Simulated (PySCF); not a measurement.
Molecule: SMILES O[Si@]([SiH3])([GeH3])CCl, CH₉ClGeOSi₂.

Molfile (atoms numbered from 1):
```
CH9ClGeOSi2
     RDKit          3D

 15 14  0  0  0  0  0  0  0  0999 V2000
   -0.2122    0.7245    1.9369 O   0  0  0  0  0  0  0  0  0  0  0  0
   -0.1205    0.1766    0.3573 Si  0  0  2  0  0  4  0  0  0  0  0  0
   -2.0226   -1.1377   -0.0222 Si  0  0  0  0  0  4  0  0  0  0  0  0
    1.9153   -1.0141   -0.0208 Ge  0  0  0  0  0  4  0  0  0  0  0  0
   -0.1211    1.6734   -0.8118 C   0  0  0  0  0  0  0  0  0  0  0  0
    1.2889    2.7037   -0.3752 Cl  0  0  0  0  0  0  0  0  0  0  0  0
    0.4758    1.3604    2.1674 H   0  0  0  0  0  0  0  0  0  0  0  0
   -2.0405   -2.3122    0.9012 H   0  0  0  0  0  0  0  0  0  0  0  0
   -1.9877   -1.6373   -1.4333 H   0  0  0  0  0  0  0  0  0  0  0  0
   -3.2721   -0.3383    0.1699 H   0  0  0  0  0  0  0  0  0  0  0  0
    2.2423   -1.0701   -1.5267 H   0  0  0  0  0  0  0  0  0  0  0  0
    1.8062   -2.4616    0.4978 H   0  0  0  0  0  0  0  0  0  0  0  0
    3.0897   -0.3345    0.7076 H   0  0  0  0  0  0  0  0  0  0  0  0
   -1.0260    2.2890   -0.7010 H   0  0  0  0  0  0  0  0  0  0  0  0
   -0.0157    1.3893   -1.8691 H   0  0  0  0  0  0  0  0  0  0  0  0
  2  1  1  1
  2  3  1  0
  2  4  1  0
  2  5  1  0
  5  6  1  0
  1  7  1  0
  3  8  1  0
  3  9  1  0
  3 10  1  0
  4 11  1  0
  4 12  1  0
  4 13  1  0
  5 14  1  0
  5 15  1  0
M  END
```

Geometry PBE0-D3(BJ)/def2-SVP throughout; GIAO in PySCF, gas phase, one conformer, non-relativistic; equivalent atoms averaged; basis pcSseg-1.

Q: How do the absolute shieldings σ depend on the functional? (a selection of nuclei; ppm; last column core-seconds on 1 thread of an Arm Neoverse V1, shared host; the GGAs took longer than the global hybrids here, which isn't the general rule, and the cause wasn't traced)

A: 
| functional | kind | O1 | Si2 | Ge4 | Cl6 | H8/H9/H10 | H11/H12/H13 | H14 | H15 | H7 | core-s |
| --- | --- | --- | --- | --- | --- | --- | --- | --- | --- | --- | --- |
| HF | Hartree–Fock | 332.5 | 380.2 | 1795.3 | 992.5 | 28.35 | 28.41 | 28.58 | 29.16 | 29.93 | 18 |
| LDA | LDA | 302.1 | 294.0 | 1625.3 | 884.0 | 27.14 | 27.05 | 27.40 | 27.87 | 29.14 | 33 |
| PBE | GGA | 303.5 | 315.2 | 1631.6 | 882.8 | 27.64 | 27.65 | 27.87 | 28.31 | 29.82 | 37 |
| BLYP | GGA | 300.4 | 302.6 | 1605.0 | 873.5 | 27.92 | 27.89 | 28.06 | 28.49 | 29.93 | 37 |
| BP86 | GGA | 302.6 | 313.6 | 1625.0 | 883.8 | 27.70 | 27.68 | 27.92 | 28.38 | 29.86 | 37 |
| OPBE | GGA | 310.7 | 346.0 | 1632.1 | 893.5 | 27.66 | 27.73 | 27.91 | 28.35 | 30.00 | 37 |
| KT2 | GGA | 302.3 | 340.4 | 1688.4 | 896.9 | 27.65 | 27.67 | 27.81 | 28.28 | 29.81 | 37 |
| KT3 | GGA | 305.5 | 348.3 | 1661.6 | 892.3 | 27.93 | 27.99 | 28.02 | 28.46 | 30.06 | 37 |
| B97-D | GGA | 304.7 | 328.5 | 1615.9 | 885.3 | 27.99 | 27.89 | 28.08 | 28.52 | 29.99 | 37 |
| B3LYP | global hybrid | 309.0 | 317.7 | 1645.0 | 902.1 | 27.96 | 27.94 | 28.14 | 28.62 | 29.91 | 28 |
| PBE0 | global hybrid | 314.0 | 333.5 | 1679.1 | 917.0 | 27.75 | 27.77 | 28.02 | 28.52 | 29.85 | 31 |
| mPW1PW91 | global hybrid | 313.8 | 332.3 | 1669.5 | 915.4 | 27.82 | 27.83 | 28.07 | 28.57 | 29.89 | 28 |
| WP04 | global hybrid | 303.9 | 319.2 | 1579.7 | 873.5 | 28.56 | 28.50 | 28.38 | 28.85 | 30.06 | 29 |
| B97-2 | global hybrid | 313.4 | 339.8 | 1663.2 | 913.1 | 27.93 | 27.91 | 28.12 | 28.62 | 29.99 | 27 |
| BHandHLYP | global hybrid | 319.3 | 340.0 | 1703.5 | 939.3 | 28.08 | 28.07 | 28.27 | 28.80 | 29.86 | 27 |
| CAM-B3LYP | range-separated hybrid | 316.0 | 323.0 | 1665.8 | 921.5 | 27.92 | 27.89 | 28.18 | 28.68 | 29.82 | 38 |
| wB97X-D | range-separated hybrid | 316.2 | 333.8 | 1677.4 | 924.3 | 27.89 | 27.92 | 28.20 | 28.72 | 29.98 | 39 |
| LC-wPBE | range-separated hybrid | 325.5 | 340.3 | 1683.4 | 938.8 | 27.88 | 27.89 | 28.29 | 28.81 | 29.97 | 48 |

Q: Which nucleus among those listed moves most, in ppm?

A: Ge4 (germanium bonded to Si, 3 H): from 1579.7 ppm with WP04 to 1795.3 ppm with HF. The smallest spread is 0.92 ppm, at H7. Proton shifts span only some 12 ppm, so a few tenths of a ppm matter as much there as several ppm in carbon.

Relativistic effects, spin–orbit coupling among them, are left out; they matter for Ge and for the light atoms bonded to it.
